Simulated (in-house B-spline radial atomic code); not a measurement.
Settings and results of a run for O⁵⁺. Level of theory: non-relativistic LDA exchange-only, spin-polarised, spherical fractional occupations, point nucleus; calculated with an all-electron radial atomic-structure program (B-spline basis).

Command:
```bash
python run_scf.py task.json out
```
Settings:
```
Z                8
configuration    [He] 2s1
hamiltonian      nr
method           lda,
spin_polarised   True
```

Output (hartree, bohr):
```
 radial grid: 37 intervals, B-splines of order 8, outer radius 7.0175 bohr

 iter        energy (Eh)    residual
    1         -62.800699    3.97e-01
    2         -63.459006    3.00e-02
    3         -63.462233    1.39e-02
    4         -63.462924    6.42e-03
    5         -63.463109    5.03e-04
    6         -63.463110    3.74e-07
    7         -63.463110    4.58e-09

 total energy                       -63.46311
 kinetic                              63.4631
 electron-nucleus                   -135.0511
 Hartree                              12.7738
 exchange-correlation                 -4.6490

 orbital      occ     eigenvalue          <r>       <r^2>       <1/r>     <1/r^2>       r_max
 1s up      1.000       -23.8297     0.199445   0.0536122     7.61801     117.837      0.1297
 1s down    1.000       -23.7605      0.19911   0.0533473     7.62144     117.861      0.1298
 2s up      1.000        -4.6488     0.894967    0.935982     1.64193     11.1435       0.764
```

The calculation behind this took 0.03 s of wall time on one thread (processor not recorded).
